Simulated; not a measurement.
Cn, configuration [Rn] 5f14 6d10 7s2 (a chosen configuration; the ground configuration is not known). Calculated with a radial shooting solver on a logarithmic mesh with Libxc functionals: Dirac Kohn-Sham, LDA (Slater exchange, Perdew-Wang correlation), spin-unpolarised, spherical densities, finite nucleus; Fermi nuclear charge, rms radius 6.07 fm (estimated from 0.836 A^(1/3) + 0.57 fm). Some entries of the table are withheld. Estimate them.

orbital,occ.,eigenvalue (hartree),<r> (bohr)
1s1/2,2,-7026.445,0.009833
2s1/2,2,-1427.218,0.04030
2p1/2,2,-1392.321,0.03123
2p3/2,4,-994.3794,0.04462
3s1/2,2,-381.9949,0.1068
3p1/2,2,(1),0.09865
3p3/2,4,(2),0.1225
3d3/2,4,-240.2720,0.1044
3d5/2,6,-223.8244,0.1109
4s1/2,2,-108.7767,0.2294
4p1/2,2,-100.1187,0.2246
4p3/2,4,-72.74389,0.2683
4d3/2,4,(3),0.2596
4d5/2,6,(4),0.2712
4f5/2,6,-36.81503,(5)
4f7/2,8,-35.51403,(6)
5s1/2,2,-28.02884,0.4537
5p1/2,2,(7),0.4606
5p3/2,4,(8),0.5467
5d3/2,4,(9),0.5783
5d5/2,6,(10),0.6042
6s1/2,2,-4.95736,0.9304
6p1/2,2,-3.55859,0.9930
5f5/2,6,-2.76602,0.7033
5f7/2,8,-2.53340,0.7204
6p3/2,4,-1.93901,1.231
6d3/2,4,-0.38286,1.665
7s1/2,2,-0.35252,2.460
6d5/2,6,-0.26512,1.826
7p1/2,0,-0.10836,3.272
7p3/2,0,-0.02461,5.045

Answer. 
(1) 3p1/2 eigenvalue (hartree): -364.4618
(2) 3p3/2 eigenvalue (hartree): -268.3184
(3) 4d3/2 eigenvalue (hartree): -59.12603
(4) 4d5/2 eigenvalue (hartree): -54.70225
(5) 4f5/2 <r> (bohr): 0.2504
(6) 4f7/2 <r> (bohr): 0.2558
(7) 5p1/2 eigenvalue (hartree): -24.14061
(8) 5p3/2 eigenvalue (hartree): -16.27792
(9) 5d3/2 eigenvalue (hartree): -10.58228
(10) 5d5/2 eigenvalue (hartree): -9.47007

Cost: the calculation behind this took 0.21 s on one thread (processor not recorded).
